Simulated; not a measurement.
A set of 12 reactions (ligand exchange), with CCSD(T)/CBS values in kJ/mol:

```csv
reaction,ΔE
`[SiH3][O][In]([Cl])[Cl]` + H₂S → `[SiH3][O][In]([SH])[Cl]` + HCl,14.4
`[AlH2][CH]1C=COC1` + `CC(C)(C)O` → `CC(C)(C)[O][AlH2]` + `C1=COCC1`,-140.7
`F[SiH2][SiH2]Cl` + `CC=N` → `C/C=N\[SiH2]Cl` + `F[SiH3]`,-58.7
`[SiH3][SiH2][GeH2][GeH2][SiH2][GeH3]` + `[CH2]1[NH][AlH]1` → `[SiH3][N]1[CH2][AlH]1` + `[SiH3][GeH2][GeH2][SiH2][GeH3]`,-59.3
`N[B]([SiH3])[GeH3]` + CH₃OH → `COB(N)[SiH3]` + GeH₄,-109.4
`BB(C)C` + HI → `BB(C)I` + CH₄,-99.8
`C[S][Mg][NH2]` + HCl → `C[S][Mg][Cl]` + NH₃,-143.2
`C[S][K]` + HBr → `[K][Br]` + CH₃SH,-135.2
`N[SiH](F)S` + H–F → `F[SiH](F)S` + NH₃,-74.2
`N[SiH2][AlH][SiH2]S` + `[NH2][GeH2][NH2]` → `N[SiH2][NH][GeH2][NH2]` + `[AlH2][SiH2]S`,-61.9
`CC1[SiH2]N1[SiH3]` + `N=C=C(O)F` → `OC(F)=C=N[SiH3]` + `CC1N[SiH2]1`,19.4
`OBNCS` + `N[SiH3]` → `OBN[SiH3]` + `NCS`,2.0
```

Isolated molecules relaxed with PBE0-D4/def2-TZVP; ΔE leaves out vibrations. CCSD(T)/CBS adds triple-zeta CCSD(T) − MP2 to the extrapolated MP2 energy (def2 sets, frozen cores). This one scheme is used for every species. Functionals use def2-TZVPP. B3LYP here is the variant with VWN-RPA as its local correlation; programs differ in this. def2 core potentials past Kr. For Br, Ge, I, In, K, Mg outer-core shells are correlated without core-valence functions, which leaves a few kJ/mol of doubt a bond. Scalar relativity is left out up to krypton. One conformer a species, not always the lowest. Close contacts that the SMILES don't draw, and that count in the energies: I···B 2.66 Å in `BB(C)I`; S···Al 2.50 Å in `N[SiH2][AlH][SiH2]S`.

(1) Give the mean, mean absolute and largest difference (level minus CCSD(T)/CBS, kJ/mol) for: B3LYP-D4, ωB97M-V, B2PLYP, PBE0, B3LYP, HF/def2-TZVPP, MP2/def2-TZVPP, CCSD/def2-TZVPP, CCSD(T)/def2-TZVPP, HF/def2-QZVPP, MP2/def2-QZVPP, SCS-MP2/def2-QZVPP, HF/CBS(def2), MP2/CBS(def2). (Estimate.)

The largest T1 diagnostic in the set is 0.015, for `[CH2]1[NH][AlH]1` (customary mark 0.02).

CCSD(T)/CBS is a level of theory with its own doubt, and the functionals carry their triple-zeta basis error, so these figures describe this set and don't rank the functionals.

Results:

(1) Computed: 
| level | mean | mean absolute | largest |
| --- | --- | --- | --- |
| B3LYP-D4 | -1.3 | 3.4 | -9.5 |
| ωB97M-V | -1.0 | 3.9 | -10.1 |
| B2PLYP | -3.6 | 5.0 | -9.8 |
| PBE0 | 3.5 | 6.3 | 20.7 |
| B3LYP | -2.8 | 5.3 | 10.5 |
| HF/def2-TZVPP | -13.4 | 20.9 | -40.1 |
| MP2/def2-TZVPP | -3.1 | 4.5 | -10.7 |
| CCSD/def2-TZVPP | -1.5 | 4.3 | 12.0 |
| CCSD(T)/def2-TZVPP | -0.2 | 1.8 | 4.5 |
| HF/def2-QZVPP | -14.0 | 21.6 | -42.1 |
| MP2/def2-QZVPP | -3.2 | 4.2 | -11.3 |
| SCS-MP2/def2-QZVPP | -4.5 | 4.9 | -13.3 |
| HF/CBS(def2) | -14.1 | 21.8 | -42.4 |
| MP2/CBS(def2) | -2.9 | 4.2 | -11.7 |

Wall times of runs on species here (2 to 20 atoms): PBE0-D4/def2-TZVPP single point (46 runs), 0.15 to 11 s each on 2 to 6 threads, plus one NVIDIA H100 GPU for 4 of the runs; B97M-V/def2-TZVPP single point (36 runs), 0.45 to 18 s each on 2 to 6 threads, plus one NVIDIA H100 GPU for 3 of the runs; wB97M-V/def2-TZVPP single point (46 runs), 0.55 to 24 s each on 2 to 6 threads, plus one NVIDIA H100 GPU for 4 of the runs; MP2/def2-QZVPP single point (32 runs), 4.4 to 50 s each on 2 to 6 threads, plus one NVIDIA H100 GPU for 5 of the runs; PBE0-D4/def2-TZVP relaxation (46 runs), 0.6 s to 2.8 min each on 2 to 6 threads, plus one NVIDIA H100 GPU for 5 of the runs; PBE0-D4/def2-TZVP vibrational analysis (32 runs), 1.2 s to 3.9 min each on 2 to 4 threads. They ran on various AMD EPYC, Arm Neoverse and Intel Xeon processors (where recorded). Some hosts and some GPUs were shared with other jobs. The program was a development build.
